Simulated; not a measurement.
Neutral darmstadtium, 110 electrons, occupied as [Rn] 5f14 6d9 7s1 (a chosen configuration; the ground configuration is not known).

Method: scalar-relativistic Kohn-Sham, PBEsol, spin-unpolarised, spherical densities, finite nucleus; Fermi nuclear charge, rms radius 6.05 fm (estimated from 0.836 A^(1/3) + 0.57 fm); hard spherical wall at 15 bohr; computed with a radial shooting solver on a logarithmic mesh with Libxc functionals.

Energy parts (hartree):
part                        energy
total                  -44664.3667
kinetic                 58182.4833
electron-nucleus      -118220.4849
Hartree                 16023.1007
exchange-correlation     -649.4658

Orbitals (lengths in bohr, moments of r in powers of bohr; r(max) is where P^2 peaks):
[
 {"orbital": "1s", "occ.": "2", "eigenvalue (hartree)": "-6720.041", "r(max)": "0.005538", "<r^4>": "6.996e-08"},
 {"orbital": "2s", "occ.": "2", "eigenvalue (hartree)": "-1355.560", "r(max)": "0.03556", "<r^4>": "8.625e-06"},
 {"orbital": "2p", "occ.": "6", "eigenvalue (hartree)": "-1032.092", "r(max)": "0.03265", "<r^4>": "0.00001010"},
 {"orbital": "3s", "occ.": "2", "eigenvalue (hartree)": "-361.2087", "r(max)": "0.1026", "<r^4>": "0.0003062"},
 {"orbital": "3p", "occ.": "6", "eigenvalue (hartree)": "-274.6660", "r(max)": "0.1106", "<r^4>": "0.0004422"},
 {"orbital": "3d", "occ.": "10", "eigenvalue (hartree)": "-219.9655", "r(max)": "0.09151", "<r^4>": "0.0003551"},
 {"orbital": "4s", "occ.": "2", "eigenvalue (hartree)": "-101.8320", "r(max)": "0.2275", "<r^4>": "0.005741"},
 {"orbital": "4p", "occ.": "6", "eigenvalue (hartree)": "-73.80425", "r(max)": "0.2532", "<r^4>": "0.009144"},
 {"orbital": "4d", "occ.": "10", "eigenvalue (hartree)": "-52.98432", "r(max)": "0.2559", "<r^4>": "0.01113"},
 {"orbital": "4f", "occ.": "14", "eigenvalue (hartree)": "-33.34979", "r(max)": "0.2159", "<r^4>": "0.01027"},
 {"orbital": "5s", "occ.": "2", "eigenvalue (hartree)": "-25.70734", "r(max)": "0.4545", "<r^4>": "0.08445"},
 {"orbital": "5p", "occ.": "6", "eigenvalue (hartree)": "-16.42669", "r(max)": "0.5186", "<r^4>": "0.1527"},
 {"orbital": "5d", "occ.": "10", "eigenvalue (hartree)": "-8.92118", "r(max)": "0.5715", "<r^4>": "0.2674"},
 {"orbital": "5f", "occ.": "14", "eigenvalue (hartree)": "-2.04587", "r(max)": "0.6397", "<r^4>": "0.7533"},
 {"orbital": "6s", "occ.": "2", "eigenvalue (hartree)": "-4.34204", "r(max)": "0.9107", "<r^4>": "1.579"},
 {"orbital": "6p", "occ.": "6", "eigenvalue (hartree)": "-1.93819", "r(max)": "1.109", "<r^4>": "4.239"},
 {"orbital": "6d", "occ.": "9", "eigenvalue (hartree)": "-0.21098", "r(max)": "1.494", "<r^4>": "39.46"},
 {"orbital": "6f", "occ.": "0", "eigenvalue (hartree)": "0.09555", "r(max)": "10.23", "<r^4>": "11720"},
 {"orbital": "7s", "occ.": "1", "eigenvalue (hartree)": "-0.29445", "r(max)": "2.222", "<r^4>": "101.9"},
 {"orbital": "7p", "occ.": "0", "eigenvalue (hartree)": "-0.02886", "r(max)": "3.649", "<r^4>": "1411"},
 {"orbital": "7d", "occ.": "0", "eigenvalue (hartree)": "0.05545", "r(max)": "9.058", "<r^4>": "8841"}
]

The highest occupied level is 6d at -5.741 eV. Summed over all electrons, <r^2> = 79.41 bohr^2, which gives a Langevin (diamagnetic) susceptibility term of -62.9 x 10^-6 cm^3/mol.

The calculation behind this took 0.15 s (wall time) on one thread (processor not recorded).
